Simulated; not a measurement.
Reaction (redistribution): `[BH2][Zn][OH]` + `N[SiH](F)[SeH]` → `[NH2][Zn][OH]` + `B[SiH](F)[SeH]`

Gas-phase electronic energies from the program, PBE0-D4/def2-TZVP geometries. CBS: MP2 limit from def2 TZ/QZ plus the TZ coupled-cluster correction, frozen cores. Functionals use def2-TZVPP. B3LYP here is the variant with VWN-RPA as its local correlation; programs differ in this. For Se outer-core shells are correlated without core-valence functions, which leaves a few kJ/mol of doubt a bond. Scalar relativity is left out up to krypton. One conformer a species, not always the lowest. Close contacts that the SMILES don't draw, and that count in the energies: Se···B 2.25 Å in `B[SiH](F)[SeH]`.

```tsv
level	ΔE (kJ/mol)
r2SCAN-D4	40.4
PBE0-D4	37.1
ωB97X-V	56.4
PBE	23.0
PBE0	37.8
B3LYP	57.9
HF/def2-QZVPP	113.2
CCSD/CBS(def2)	62.1
```

**Question.** What does CCSD(T)/CBS give? (An estimate is asked.)

**Answer.** The calculation gave: +51.6 kJ/mol. The listed levels differ from it by -11.2, -14.5, 4.8, -28.6, -13.8, 6.3, 61.6, 10.5 kJ/mol.

Largest T1 diagnostic among the species: 0.017.

In def2-TZVPP, CCSD(T) changes the Hartree–Fock value by −65.2 kJ/mol (the triples alone add −10.4 kJ/mol) and MP2 changes it by −71.0 kJ/mol. From PBE to PBE0 (25 % exact exchange), in def2-TZVPP and without D4, ΔE moves by +14.8 kJ/mol.

CCSD(T)/CBS has its own doubt, a few kJ/mol and more with outer-core shells, so smaller differences from it don't rank the levels.

Wall times of runs on species here (6 to 8 atoms): PBE0-D4/def2-TZVPP single point (4 runs), 2.3 to 2.9 s each on 2 to 4 threads; wB97X-V/def2-TZVPP single point (4 runs), 5.5 to 7.5 s each on 2 to 4 threads; PBE0-D4/def2-TZVP relaxation (4 runs), 23 to 40 s each on 2 to 4 threads; CCSD(T)/def2-TZVPP single point (2 runs), 95 to 99 s each on 4 threads. The processor was Arm Neoverse V1 (where recorded). Some hosts were shared, so the times are rough. The program was a development build.
